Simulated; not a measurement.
Species: C7H7N, SMILES `N[C]c1ccccc1` (charge 0, multiplicity 1).

### Question
Give a relaxed geometry from PBE0-D4/def2-SVP.

### Answer
Several could match; the one computed here: the end point of this relaxation (other conformers can exist; outside a Z-matrix the atoms follow the SMILES, hydrogens last).
Z-matrix (Å, degrees):
```
C
C 1 1.4055
C 2 1.3902 1 120.68
H 2 1.0925 3 120.90 1 179.71
H 3 1.0929 2 119.82 4 1.12
C 3 1.3966 5 119.94 2 178.55
H 6 1.0927 3 120.13 5 -0.33
C 6 1.3942 7 120.11 3 178.96
C 8 1.3926 6 120.14 7 179.57
H 8 1.0931 9 119.85 1 -178.55
H 9 1.0941 8 119.62 10 -0.94
C 1 1.4647 2 118.94 4 -0.42
N 12 1.3050 1 112.88 2 -137.52
H 13 1.0159 12 120.50 1 -177.12
H 13 1.0304 14 115.02 12 179.84
```
